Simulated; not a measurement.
Gas-phase electronic energies from the program, PBE0-D4/def2-TZVP geometries. CCSD(T)/CBS adds triple-zeta CCSD(T) − MP2 to the extrapolated MP2 energy (def2 sets, frozen cores). Functionals use def2-TZVPP. B3LYP here is the variant with VWN-RPA as its local correlation; programs differ in this. For Ge outer-core shells are correlated without core-valence functions, which leaves a few kJ/mol of doubt a bond. Scalar relativity is left out up to krypton. Each species was taken in one conformer, which may not be the lowest.

Consider the formal exchange of groups at a Ge–C bond: `[CH3][GeH2][C]#CF` + `OC[BH][AlH2]` → `[CH3][GeH2][BH][AlH2]` + `OCC#CF`.

```json
{"level": "PBE0-D4", "ΔE (eV)": "0.44"}
{"level": "B3LYP-D4", "ΔE (eV)": "0.48"}
{"level": "ωB97M-V", "ΔE (eV)": "0.54"}
{"level": "PBE", "ΔE (eV)": "0.42"}
{"level": "HF/def2-TZVPP", "ΔE (eV)": "0.56"}
{"level": "MP2/def2-TZVPP", "ΔE (eV)": "0.58"}
{"level": "CCSD(T)/def2-TZVPP", "ΔE (eV)": "0.52"}
{"level": "SCS-MP2/def2-QZVPP", "ΔE (eV)": "0.57"}
```

Q: What does CCSD(T)/CBS give? (Estimate.)

A: The calculation gave: +0.50 eV. The listed levels differ from it by -0.06, -0.02, 0.04, -0.08, 0.06, 0.08, 0.02, 0.07 eV.

Largest T1 diagnostic among the species: 0.012.

CCSD(T)/CBS has its own doubt, a few kJ/mol and more with outer-core shells, so smaller differences from it don't rank the levels.

Wall-clock times of runs on species here (8 to 12 atoms): PBE0-D4/def2-TZVPP single point (4 runs), 1.6 to 4.4 s each; B97M-V/def2-TZVPP single point (3 runs), 3.4 to 12 s each; PBE0-D4/def2-TZVP relaxation (4 runs), 13 s to 1.8 min each; PBE0-D4/def2-TZVP vibrational analysis (3 runs), 80 s to 2.5 min each. They ran on 2 to 4 threads of various Arm Neoverse and Intel Xeon processors. The hosts were shared, and the program was a development build.
